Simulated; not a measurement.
Values are calculated unless marked as measured or tabulated.
Minus the highest occupied eigenvalue as an estimate of the ionisation energy, Ba to Ba19+. The LB94 potential has the -1/r tail that LDA and GGA lack but no energy functional. Code: a radial shooting solver on a logarithmic mesh with Libxc functionals. Model: scalar-relativistic Kohn-Sham, LB94 model potential, spin-polarised, spherical densities, finite nucleus; open shells are filled with parallel spins first (spin-orbit coupling, left out, can overturn this in heavy ions); Fermi nuclear charge, rms radius 4.8378 fm.

species      configuration     HOMO  -e(HOMO) (eV)  <r> (bohr)  IE, NIST (eV)       kind
Ba                [Xe] 6s2       6s          5.857        4.43          5.212       exp.
Ba+               [Xe] 6s1    6s up         11.119        4.06         10.004       exp.
Ba2+                  [Xe]       5p         36.891        1.89         35.844       exp.
Ba3+     [Kr] 4d10 5s2 5p5  5p down         48.497        1.82           47.0  semi-emp.
Ba4+     [Kr] 4d10 5s2 5p4  5p down         60.833        1.76             58     theory
Ba5+     [Kr] 4d10 5s2 5p3    5p up         74.263        1.73             71     theory
Ba6+     [Kr] 4d10 5s2 5p2    5p up         87.574        1.68             86     theory
Ba7+     [Kr] 4d10 5s2 5p1    5p up         101.48        1.63            101     theory
Ba8+         [Kr] 4d10 5s2       5s         135.57        1.45            131  semi-emp.
Ba9+         [Kr] 4d10 5s1    5s up         151.92        1.42          146.5  semi-emp.
Ba10+            [Kr] 4d10       4d         242.74       0.781            241     theory
Ba11+             [Kr] 4d9  4d down         270.16       0.767            267     theory
Ba12+             [Kr] 4d8  4d down         298.35       0.754            296     theory
Ba13+             [Kr] 4d7  4d down         327.28       0.741            325     theory
Ba14+             [Kr] 4d6  4d down         356.97       0.729            354     theory
Ba15+             [Kr] 4d5    4d up         391.33       0.719            390     theory
Ba16+             [Kr] 4d4    4d up         422.49       0.708            422     theory
Ba17+             [Kr] 4d3    4d up         454.33       0.697            455     theory
Ba18+             [Kr] 4d2    4d up         486.85       0.687            488     theory
Ba19+             [Kr] 4d1    4d up         520.06       0.677            520     theory

Reference values: NIST Atomic Spectra Database (exp. = measured, semi-emp. = semi-empirical, theory = theoretical value adopted there). Open shells are spherical and high-spin; term and fine-structure splittings are not resolved. Spin-orbit splitting is averaged out at the scalar-relativistic level.

Cost: 20 timed runs behind this took 0.13 to 4.2 s of wall time each (median 0.15 s), on one thread (processor not recorded).
